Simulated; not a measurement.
`C[SiH2]BO[SiH3]` + `[NH2][Zn][NH2]` → `C[SiH2][Zn][NH2]` + `NBO[SiH3]`  (redistribution)

Isolated molecules relaxed with PBE0-D4/def2-TZVP; ΔE leaves out vibrations. CCSD(T)/CBS is the MP2 limit (def2-TZVPP, def2-QZVPP) plus CCSD(T) − MP2 in def2-TZVPP, frozen cores. Functionals use def2-TZVPP. B3LYP here is the variant with VWN-RPA as its local correlation; programs differ in this. Scalar relativity is left out up to krypton. Each species was taken in one conformer, which may not be the lowest.

| level | ΔE (kJ/mol) | difference from CCSD(T)/CBS |
| --- | --- | --- |
| PBE-D4 | -166.0 | -7.7 |
| r2SCAN-D4 | -169.3 | -11.0 |
| PBE0-D4 | -170.2 | -11.9 |
| B3LYP-D4 | -167.9 | -9.6 |
| ωB97X-V | -161.4 | -3.1 |
| ωB97M-V | -170.3 | -12.0 |
| B2PLYP | -164.6 | -6.3 |
| PBE | -167.0 | -8.7 |
| r2SCAN | -169.7 | -11.4 |
| PBE0 | -171.1 | -12.8 |
| B3LYP | -169.4 | -11.1 |
| HF/def2-TZVPP | -171.8 | -13.5 |
| MP2/def2-TZVPP | -158.1 | 0.2 |
| SCS-MP2/def2-TZVPP | -156.0 | 2.3 |
| CCSD/def2-TZVPP | -158.9 | -0.6 |
| CCSD(T)/def2-TZVPP | -157.6 | 0.7 |
| HF/def2-QZVPP | -169.5 | -11.2 |
| MP2/def2-QZVPP | -157.8 | 0.5 |
| SCS-MP2/def2-QZVPP | -155.8 | 2.5 |
| HF/CBS(def2) | -169.2 | -10.9 |
| MP2/CBS(def2) | -158.8 | -0.5 |
| CCSD/CBS(def2) | -159.6 | -1.3 |
| CCSD(T)/CBS | -158.3 | 0 |

Largest T1 diagnostic among the species: 0.015.

From PBE to PBE0 (25 % exact exchange), in def2-TZVPP and without D4, ΔE moves by −4.1 kJ/mol. In def2-TZVPP, CCSD(T) changes the Hartree–Fock value by +14.2 kJ/mol (the triples alone add +1.3 kJ/mol) and MP2 changes it by +13.7 kJ/mol.

CCSD(T)/CBS has its own doubt, a few kJ/mol, so smaller differences from it don't rank the levels.

Wall times of runs on species here (7 to 14 atoms): PBE-D4/def2-TZVPP single point (4 runs), 1.1 to 5.5 s each on 2 to 4 threads; B3LYP-D4/def2-TZVPP single point (4 runs), 1.9 to 12 s each on 2 to 4 threads; MP2/def2-QZVPP single point (2 runs), 14 to 18 s each on 2 to 4 threads; CCSD(T)/def2-TZVPP single point (2 runs), 4.6 s to 3.7 min each on 2 to 4 threads, plus one NVIDIA H100 GPU for one of the runs. They ran on various AMD EPYC and Intel Xeon processors (where recorded). Some hosts and some GPUs were shared, and the program was a development build.
